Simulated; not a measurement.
`BSBS` + `CB(N)[SiH3]` → `BB(N)[SiH3]` + `CSBS`  (redistribution)

Program: an electronic-structure code. Geometries: PBE0-D4/def2-TZVP. ΔE: electronic, gas phase. CBS: MP2 limit from def2 TZ/QZ plus the TZ coupled-cluster correction, frozen cores. Functionals use def2-TZVPP. HSE06 is defined as in plane-wave codes. One conformer a species, not always the lowest.

CCSD(T)/CBS gives +35.4 kcal/mol.

Another level gave +35.1 kcal/mol. Which?
A. HSE06/def2-TZVPP
B. MP2/def2-TZVPP
C. B2PLYP/def2-TZVPP
D. BLYP-D4/def2-TZVPP

C. B2PLYP 35.1, HSE06 33.8, BLYP-D4 32.7, MP2/def2-TZVPP 37.3 kcal/mol.

Largest T1 diagnostic among the species: 0.015.

At CCSD(T), def2-SVP lies +2.8 kcal/mol from the extrapolated value and def2-TZVPP +0.3 kcal/mol. Leaving LDA and LC-ωPBE aside and taking each functional with its dispersion term where it has one, the values, not all of them listed here, spread over 3.4 kcal/mol, from revPBE-D4 to PBE-QIDH. LDA lies +1.4 kcal/mol from PBE without D4.

CCSD(T)/CBS has its own doubt, a few kJ/mol and more with outer-core shells, so smaller differences from it don't rank the levels.

Wall-clock times of runs on species here (8 to 12 atoms): revPBE-D4/def2-TZVPP single point (4 runs), 1.5 to 5.5 s each; PBE0-D4/def2-TZVP vibrational analysis (4 runs), 89 s to 3.9 min each. They ran on 2 threads of various Arm Neoverse and Intel Xeon processors. The hosts were shared, and the program was a development build.
